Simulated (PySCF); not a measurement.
# Bond length, frequency and bond energy of ZnAt by level of theory

State: ²Σ⁺ (doublet), unpaired electrons σ ↑. Set-up: Zn def2-SVP, At def2-SVP with ECP60; scalar-relativistic core potentials (PySCF 2.14). De refers to Zn + At in their high-spin ground configurations, without counterpoise correction. The functionals are run spin-unrestricted. A positive dipole means Zn(−)At(+).

```csv
Level,Re (Å),ωe (cm⁻¹),De (eV),μ (D)
UHF,2.646,193,0.97,-3.88
UHF-MP2,2.604,205,1.33,n/a
UHF-SCS-MP2,2.618,200,1.14,n/a
PBE,2.630,181,1.38,-2.53
PBEsol,2.591,193,1.60,-2.46
BLYP,2.682,164,1.08,-2.54
r²SCAN,2.593,196,1.57,-2.68
B3LYP,2.654,174,1.11,-2.78
PBE0,2.611,191,1.39,-2.86
CAM-B3LYP,2.614,187,1.12,-2.84
```

The bond length runs from 2.591 Å (PBEsol) to 2.682 Å (BLYP). De spans 0.97 eV (UHF, mean field) to 1.60 eV (PBEsol, GGA).

Correlated steps freeze 9 core orbitals. Correlated levels converge slowly with the basis: in double zeta they bind strong bonds too weakly, by up to about 1 eV, and carry superposition errors of some tenths. These are scalar-relativistic numbers at best; spin–orbit coupling would shift them, the dissociation energy most. The state was picked by a PBE0 search and need not be the measured ground state.

The whole job (state search and all levels along the bond) took about 2.3 min on 1 thread of Arm Neoverse V2 (shared host), peak memory 0.8 GiB.
